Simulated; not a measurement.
`C[SiH2]C=C(F)F` + `[NH2][ZnH]` → `C[SiH2][NH][ZnH]` + `C=C(F)F`  (ligand exchange at the Si–C bond)

Program: an electronic-structure code. Geometries: PBE0-D4/def2-TZVP. ΔE: electronic, gas phase. CCSD(T)/CBS is the MP2 limit (def2-TZVPP, def2-QZVPP) plus CCSD(T) − MP2 in def2-TZVPP, frozen cores. DFT in def2-TZVPP. B3LYP here is the variant with VWN-RPA as its local correlation; programs differ in this. Scalar relativity is left out up to krypton. One conformer a species, not always the lowest.

`C[SiH2]C=C(F)F`:

Cartesian coordinates in Å:
```
C 1.497 0.449 0.856
Si 0.679 0.086 -0.783
C -0.960 -0.771 -0.568
C -1.974 -0.248 0.091
F -3.150 -0.803 0.277
F -1.965 0.934 0.674
H 2.457 0.948 0.705
H 1.675 -0.473 1.415
H 0.867 1.101 1.464
H 0.489 1.352 -1.541
H 1.526 -0.823 -1.602
H -1.141 -1.754 -0.988
```

`[NH2][ZnH]`:

```xyz
5

N     0.650   -0.363   -0.378
Zn   -0.621    0.487    0.602
H     0.944    0.021   -1.264
H     0.641   -1.369   -0.451
H    -1.615    1.224    1.491
```

`C[SiH2][NH][ZnH]`:

```xyz
11

C     0.810    0.985    0.715
Si   -0.370    0.731   -0.715
N    -0.824   -0.922   -0.757
Zn   -0.274   -2.232    0.385
H     0.341    0.732    1.670
H     1.121    2.032    0.770
H     1.714    0.381    0.600
H     0.300    1.168   -1.979
H    -1.545    1.639   -0.540
H    -1.464   -1.193   -1.490
H     0.190   -3.320    1.341
```

`C=C(F)F`:

```xyz
6

C    -0.266    0.408   -0.546
C     0.212   -0.325    0.435
F    -0.508   -1.062    1.249
F     1.482   -0.433    0.750
H     0.409    0.981   -1.162
H    -1.329    0.432   -0.726
```

```csv
level,ΔE (kJ/mol),difference from CCSD(T)/CBS
PBE-D4,-47.7,9.6
r2SCAN-D4,-54.2,3.1
PBE0-D4,-52.4,4.9
B3LYP-D4,-56.9,0.4
ωB97X-V,-54.5,2.8
ωB97M-V,-54.9,2.4
B2PLYP,-56.6,0.7
PBE,-46.4,10.9
r2SCAN,-54.1,3.2
PBE0,-51.4,5.9
B3LYP,-54.7,2.6
HF/def2-TZVPP,-67.4,-10.1
MP2/def2-TZVPP,-57.6,-0.3
SCS-MP2/def2-TZVPP,-59.4,-2.1
CCSD/def2-TZVPP,-59.7,-2.4
CCSD(T)/def2-TZVPP,-58.2,-0.9
HF/def2-QZVPP,-67.9,-10.6
MP2/def2-QZVPP,-57.2,0.1
SCS-MP2/def2-QZVPP,-58.9,-1.6
HF/CBS(def2),-68.0,-10.7
MP2/CBS(def2),-56.6,0.7
CCSD/CBS(def2),-58.8,-1.5
CCSD(T)/CBS,-57.3,0
```

Largest T1 diagnostic among the species: 0.016.

In def2-TZVPP, CCSD(T) changes the Hartree–Fock value by +9.2 kJ/mol (the triples alone add +1.5 kJ/mol) and MP2 changes it by +9.8 kJ/mol. From PBE to PBE0 (25 % exact exchange), in def2-TZVPP and without D4, ΔE moves by −5.0 kJ/mol.

CCSD(T)/CBS has its own doubt, a few kJ/mol, so smaller differences from it don't rank the levels.

Wall-clock times of runs on species here (5 to 12 atoms): PBE-D4/def2-TZVPP single point (4 runs), 1.3 to 4.8 s each; r2SCAN-D4/def2-TZVPP single point (4 runs), 2.3 to 9.5 s each; B97M-V/def2-TZVPP single point (3 runs), 3.5 to 6.5 s each; wB97M-V/def2-TZVPP single point (4 runs), 4.8 to 22 s each; PBE0-D4/def2-TZVP relaxation (4 runs), 9 to 52 s each; CCSD(T)/def2-TZVPP single point (2 runs), 29 s to 9.4 min each. They ran on 2 to 4 threads of Arm Neoverse N1 or Intel Xeon Platinum 8488C (where recorded). Some hosts were shared, and the program was a development build.
